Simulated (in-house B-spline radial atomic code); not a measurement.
Successive ionisation energies of radium; each step leads to the configuration of the next row (after the last: [Ne] 3s2 3p6). NIST's values go from ground level to ground level; the uncertainty of those that are theory runs from under 0.1 % in few-electron ions to several per cent in heavy many-electron ones. Computed with a radial B-spline atomic code at the basis-set limit: non-relativistic Hartree-Fock, average of the configuration, point nuclei.

This level leaves out relativity, spin-orbit splitting included, which matters for heavy ions.

```
  ion      configuration  ionisation energy (eV)  tabulated value (eV)    tabulated kind  computed minus tabulated (eV)  highest orbital  largest mean radius (bohr)
Ra51+           [Kr] 4d1                  2835.5                  2876  tabulated theory                            -41               4d                      0.3451
Ra52+  [Ar] 3d10 4s2 4p6                  3101.6                  3155  tabulated theory                            -53               4p                     0.34371
Ra53+  [Ar] 3d10 4s2 4p5                  3169.4                  3224  tabulated theory                            -55               4p                     0.34251
Ra54+  [Ar] 3d10 4s2 4p4                  3237.6                  3298  tabulated theory                            -60               4p                     0.34133
Ra55+  [Ar] 3d10 4s2 4p3                  3306.3                  3368  tabulated theory                            -62               4p                     0.34015
Ra56+  [Ar] 3d10 4s2 4p2                  3375.4                  3682  tabulated theory                           -307               4p                     0.33898
Ra57+  [Ar] 3d10 4s2 4p1                  3445.0                  3762  tabulated theory                           -317               4p                     0.33783
Ra58+      [Ar] 3d10 4s2                  3611.8                  3959  tabulated theory                           -347               4s                     0.33668
Ra59+      [Ar] 3d10 4s1                  3684.0                  4040    semi-empirical                           -356               4s                     0.33528
Ra60+          [Ar] 3d10                  6595.5                  6565  tabulated theory                             31               3d                     0.17508
Ra61+           [Ar] 3d9                  6755.2                  6718  tabulated theory                             37               3d                     0.17435
Ra62+           [Ar] 3d8                  6916.3                  6881  tabulated theory                             35               3d                     0.17362
Ra63+           [Ar] 3d7                  7078.9                  7056  tabulated theory                             23               3d                      0.1729
Ra64+           [Ar] 3d6                  7243.0                  7222  tabulated theory                             21               3d                     0.17219
Ra65+           [Ar] 3d5                  7408.5                  7380  tabulated theory                             29               3d                     0.17148
Ra66+           [Ar] 3d4                  7575.5                  7720  tabulated theory                           -144               3d                     0.17077
Ra67+           [Ar] 3d3                  7744.0                  7890  tabulated theory                           -146               3d                     0.17007
Ra68+           [Ar] 3d2                  7914.0                  8080  tabulated theory                           -166               3d                     0.16937
Ra69+           [Ar] 3d1                  8085.5                  8250  tabulated theory                           -165               3d                     0.16868
```

Where is the largest jump?

From Ra59+ to Ra60+, by a factor of 1.79 (3684 to 6595.5 eV); the highest orbital goes from 4s to 3d.

Timing: 20 timed runs behind this took 0.03 to 0.07 s of wall time each (median 0.05 s), on one thread (processor not recorded).
